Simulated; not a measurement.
`SC[NH][GeH3]` and `OC[NH][GeH3]` differ in one atom or group.

PBE0-D4/def2-TZVP geometries, multiplicity 1. Each molecule was computed in one conformer, which needn't be the lowest.

Scalar relativity is left out up to krypton.

```json
{"property": "HOMO–LUMO gap (B3LYP/def2-TZVPP) / eV", "`SC[NH][GeH3]`": "6.31"}
{"property": "HOMO energy (ωB97M-V/def2-TZVPP) / eV", "`SC[NH][GeH3]`": "-8.93"}
{"property": "LUMO energy (B3LYP/def2-TZVPP) / eV", "`SC[NH][GeH3]`": "-0.14"}
{"property": "LUMO energy (ωB97M-V/def2-TZVPP) / eV", "`SC[NH][GeH3]`": "1.83"}
{"property": "HOMO energy (PBE0/def2-TZVPP) / eV", "`SC[NH][GeH3]`": "-6.69"}
{"property": "size of the dipole moment (ωB97M-V/def2-TZVPP) / D", "`SC[NH][GeH3]`": "1.15"}
```

Question: What does the change do to each property? (An estimate is asked.)

Answer: the program gave:
```json
{"property": "HOMO–LUMO gap (B3LYP/def2-TZVPP) / eV", "`OC[NH][GeH3]`": "7.40", "shift": "1.09"}
{"property": "HOMO energy (ωB97M-V/def2-TZVPP) / eV", "`OC[NH][GeH3]`": "-9.53", "shift": "-0.60"}
{"property": "LUMO energy (B3LYP/def2-TZVPP) / eV", "`OC[NH][GeH3]`": "0.43", "shift": "0.57"}
{"property": "LUMO energy (ωB97M-V/def2-TZVPP) / eV", "`OC[NH][GeH3]`": "2.29", "shift": "0.46"}
{"property": "HOMO energy (PBE0/def2-TZVPP) / eV", "`OC[NH][GeH3]`": "-7.20", "shift": "-0.51"}
{"property": "size of the dipole moment (ωB97M-V/def2-TZVPP) / D", "`OC[NH][GeH3]`": "1.25", "shift": "0.10"}
```

With PBE0 the HOMO falls by 0.51 eV and the LUMO rises by 0.60 eV, so the gap widens by about 1.11 eV. PBE moves the HOMO by -0.40 eV and ωB97M-V by -0.60 eV. Dipoles are sizes alone; their direction can turn.

B3LYP here is the variant with VWN-RPA as its local correlation; programs differ in this.

Positive LUMOs are unbound, so they and the gaps depend on the basis.

Wall times of runs on species here (11 atoms): PBE0-D4/def2-TZVPP single point (2 runs), 2.9 to 3 s each; wB97M-V/def2-TZVPP single point (2 runs), 11 to 12 s each; PBE0-D4/def2-TZVP relaxation (2 runs), 33 to 39 s each. They ran on 4 threads of Arm Neoverse V1 or Arm Neoverse V2. The hosts were shared with other jobs. The program was a development build.
